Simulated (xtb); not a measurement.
ClPb (SMILES [Cl][Pb+]), charge +1, singlet, geometry from GFN2-xTB (such geometries of metal compounds can be far from the true shape).

The xtb input:
```
$ xtb mol.xyz --gfn 2 --chrg 1 --vomega --json

# file mol.xyz
2

Pb    -0.00000000    -0.00000000    -0.40772011
Cl     0.00000000     0.00000000     1.96664995
```

What does this run give for the vertical electron affinity (with the method's empirical shift), vertical ionisation energy (with the method's empirical shift)?


The vertical electron affinity (with the method's empirical shift) is 6.00 eV. The vertical ionisation energy (with the method's empirical shift) is 16.49 eV.
